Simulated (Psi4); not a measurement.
The aim was a calculation of HO4S (SMILES O=S(=O)([O-])O), charge -1, singlet, geometry from GFN2-xTB (a gas-phase anion, which may not be bound at this level) with CCSD/STO-3G (Psi4 1.11).

The Psi4 input:
```
memory 2 GB

molecule {
-1 1
O     1.38992049   -0.28176098   -0.58148330
S    -0.13445586    0.02400851    0.02026324
O     0,12119981   -0.01438956    1.45858623
O    -0.97063154   -1.05348789   -0.46961795
O    -0.49393968    1.33543365   -0.48378888
H     1.77890124   -0.27049776    0.28621944
}

set {
  basis sto-3g
}

energy('ccsd')
print_variables()
```

The log (banner, timings and long lists left out):

```
Traceback (most recent call last):
  File "psi4", line 375, in <module>
  File "<string>", line 15, in <module>
  File "site-packages/psi4/driver/molutil.py", line 285, in geometry
  File "site-packages/qcelemental/molparse/from_string.py", line 263, in from_string
  File "site-packages/qcelemental/molparse/from_string.py", line 237, in from_string
  File "site-packages/qcelemental/molparse/from_string.py", line 218, in parse_as_psi4_ish

qcelemental.exceptions.MoleculeFormatError: Unprocessable Molecule remnants under [psi4, xyz, xyz+, psi4+]:
O     0,12119981   -0.01438956    1.45858623

Printing out the relevant lines from the Psithon --> Python processed input file:
    from psi4.driver.wrapper_database import database, db, DB_RGT, DB_RXN
    from psi4.driver.wrapper_autofrag import auto_fragments
    psi4_io = core.IOManager.shared_object()
    core.set_memory_bytes(2000000000)

--> geometry("""
    -1 1
    O     1.38992049   -0.28176098   -0.58148330
    S    -0.13445586    0.02400851    0.02026324
    O     0,12119981   -0.01438956    1.45858623
    O    -0.97063154   -1.05348789   -0.46961795

!------------------------------------------------------------------!
!                                                                  !
!  Unprocessable Molecule remnants under [psi4, xyz, xyz+, psi4+]: !
! O     0,12119981   -0.01438956    1.45858623                     !
!                                                                  !
!------------------------------------------------------------------!
```

### Question
What went wrong, and how is it mended?

### Answer
A coordinate of atom 3 has a decimal comma. The program stops before any SCF cycle: `qcelemental.exceptions.MoleculeFormatError: Unprocessable Molecule remnants under [psi4, xyz, xyz+, psi4+]:`. Mend: use a decimal point.
```diff
-O     0,12119981   -0.01438956    1.45858623
+O     0.12119981   -0.01438956    1.45858623
```
The mended run converges to -688.72810 Eh.
